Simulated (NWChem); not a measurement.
```csv
,SMILES,formula,geometry optimised at
A,BBr,BH2Br,PBE-D3(BJ)/def2-SVP
B,[OH][Ge@@H]([SiH3])[Cl],GeSiH5OCl,PBE0/def2-SVP
C,[OH][Ge][SH],"GeH2SO, singlet",PBE0/def2-SVP
D,C(#N)/N=[CH]\[GeH3],C2H4GeN2,PBE-D3(BJ)/def2-SVP
```

Q: Rank by dipole moment, lowest first, as NWChem gives it at B3LYP/pcseg-2. Flexible species stand in one conformer each, which need not be the lowest.

A: A (0.54 D), C (0.99 D), B (1.70 D), D (4.82 D)
